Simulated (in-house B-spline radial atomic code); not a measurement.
RPA and G0W0 on PBEsol: neutral oganesson

Configuration [Rn] 5f14 6d10 7s2 7p6, mean-field start PBEsol. Computed with an all-electron radial atomic-structure program (B-spline basis): all electrons, scalar-relativistic (spin-free one-electron X2C), finite nucleus, each spin shell either full or empty, empty states to l = 9 with an (l + 1/2)⁻⁴ tail; G0W0 by contour deformation at full frequency.

Without the two-electron picture change, the correlation of inner shells comes somewhat too large for so heavy an element.

Spin-orbit coupling, left out, splits p levels strongly here.

Command:
```bash
python run_gw.py task.json out
```
Settings (radii: box in bohr, nucleus in fm):
```
Z                        118
electrons                118
configuration            [Rn] 5f14 6d10 7s2 7p6
hamiltonian              x2c
method                   pbesol
lmax                     9
rms_radius               6.13519
spin_polarised           False
box_radius               40
intervals                71
```

Run time, properties included: 19 s on 1 thread of Arm Neoverse N1 (shared host).

Energies (hartree):

| term | value |
| --- | --- |
| mean-field total | -54314.78063 |
| Hartree-Fock functional on these orbitals | -54307.15070 |
| direct second order | -13.279 |
| second-order exchange | 3.1541 |
| SOSEX correction | 2.9937 |

Task: What is the RPA correlation energy, and what remains with SOSEX?

Result: RPA gives -11.69 hartree (-2.7 eV per electron); RPA + SOSEX gives -8.6967, and the second-order doubles -10.125 hartree (no singles). RPA lacks exchange-type terms and so overcorrelates at short range.

Quasi-particle levels (eV):

```tsv
level	occupied	mean field	Σx - vxc	Σc	QP weight	G0W0
7p	yes	-7.239	-3.35	?	?	?
8s	no	-1.108	2.09	-0.74	0.956	0.240
```

G0W0 = mean field + (Σx - vxc) + Σc, with Σc (partial-wave tail included) taken at the quasi-particle energy. Only the outer levels were computed. Levels of low weight are left out. An empty level above zero is unbound and depends on the box.

Task: Where does G0W0 put 7p?

Result: At -10.984 eV, with Σc = -0.40 eV and a quasi-particle weight of 0.846.
